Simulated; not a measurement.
The vanadium ion V2+, 21 electrons, occupied as [Ar] 3d1 4f2 (not the ground configuration).

All-electron calculation, scalar-relativistic Kohn-Sham, r2SCAN, spin-polarised, spherical densities, finite nucleus; open shells are filled with parallel spins first; meta-GGA in the generalised Kohn-Sham scheme; Fermi nuclear charge, rms radius 3.6002 fm. Program: a radial shooting solver on a logarithmic mesh with Libxc functionals.

Energy parts (eV):
| part | energy |
|---|---|
| total | -25756.415 |
| kinetic | 25998.926 |
| electron-nucleus | -60485.356 |
| Hartree | 9928.730 |
| exchange-correlation | -1198.715 |

Orbitals (lengths in bohr, moments of r in powers of bohr; <r^-3> diverges for s and p1/2; r(90%) holds 90 % of the orbital's charge):
orbital  occ.  eigenvalue (eV)      <r>  r(90%)       <r^4>   <r^-3>
1s up       1        -5428.898  0.06645   0.119  0.00009104        -
1s down     1        -5428.912  0.06646   0.119  0.00009104        -
2s up       1        -655.0930   0.3074   0.477     0.02197        -
2s down     1        -654.4613   0.3072   0.476     0.02188        -
2p up       3        -552.9011   0.2739   0.449     0.01754    310.7
2p down     3        -552.4160   0.2736   0.449     0.01745    311.2
3s up       1        -113.6363   0.9222    1.37       1.490        -
3s down     1        -111.9714   0.9239    1.37       1.506        -
3p up       3         -85.5937   0.9691    1.47       1.983    39.73
3p down     3         -83.9182   0.9702    1.47       1.990    39.52
3d up       1         -42.7390    1.086    1.77       4.210    3.675
3d down     0         -40.8388    1.077    1.74       4.022    3.715
4s up       0         -27.0429    2.457    3.56       68.44        -
4p up       0         -20.8550    2.808    4.09       118.0    5.271
4f up       2          -7.3655    4.837    7.12        1060  0.02300

The highest occupied level is 4f up at -7.366 eV. The configuration is held as typed, so some empty levels lie below it. The density falls to 0.001 e/bohr^3 at r = 5.50 bohr.

The run behind this took 0.24 s of wall time on one thread (processor not recorded).
